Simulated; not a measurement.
Start from `[CH3][Al]([NH2])[AlH2]` and change one atom or group to get `[CH3][Al]([NH2])[Br]`.

PBE0-D4/def2-TZVP geometries, multiplicity 1. Each molecule was computed in one conformer, which needn't be the lowest.

Scalar relativity is left out up to krypton.

| property | `[CH3][Al]([NH2])[AlH2]` |
| --- | --- |
| size of the dipole moment (PBE/def2-TZVPP) / D | 1.69 |
| HOMO energy (PBE/def2-TZVPP) / eV | -5.57 |
| LUMO energy (PBE0/def2-TZVPP) / eV | -2.23 |
| HOMO energy (B3LYP/def2-TZVPP) / eV | -6.43 |
| LUMO energy (B3LYP/def2-TZVPP) / eV | -2.38 |
| HOMO energy (PBE0/def2-TZVPP) / eV | -6.61 |

(1) What does the change do to each property? (Best estimate.)

Answers

(1) Computed: 
| property | `[CH3][Al]([NH2])[Br]` | shift |
| --- | --- | --- |
| size of the dipole moment (PBE/def2-TZVPP) / D | 2.39 | 0.70 |
| HOMO energy (PBE/def2-TZVPP) / eV | -6.22 | -0.65 |
| LUMO energy (PBE0/def2-TZVPP) / eV | -0.10 | 2.13 |
| HOMO energy (B3LYP/def2-TZVPP) / eV | -7.36 | -0.93 |
| LUMO energy (B3LYP/def2-TZVPP) / eV | -0.39 | 1.99 |
| HOMO energy (PBE0/def2-TZVPP) / eV | -7.61 | -1.00 |

With PBE0 the HOMO falls by 1.00 eV and the LUMO rises by 2.13 eV, so the gap widens by about 3.13 eV. PBE moves the HOMO by -0.65 eV and ωB97M-V by -1.45 eV. The zero-point energy changes by -31.0 kJ/mol with -6 modes. Dipoles are sizes alone; their direction can turn.

B3LYP here is the variant with VWN-RPA as its local correlation; programs differ in this.

Spin–orbit coupling is left out; it splits and shifts lone-pair levels of the heavy atoms by tenths of an eV.

Positive LUMOs are unbound, so they and the gaps depend on the basis.

Wall times of runs on species here (9 to 11 atoms): PBE0-D4/def2-TZVPP single point (2 runs), 1.4 to 3.5 s each; B97M-V/def2-TZVPP single point (2 runs), 4.2 to 11 s each; wB97M-V/def2-TZVPP single point (2 runs), 4.7 to 15 s each; PBE0-D4/def2-TZVP relaxation (2 runs), 13 to 41 s each; PBE0-D4/def2-TZVP vibrational analysis (2 runs), 62 s to 2.6 min each. They ran on 2 to 4 threads of Arm Neoverse V2 (where recorded). Some hosts were shared, so the times are rough. The program was a development build.
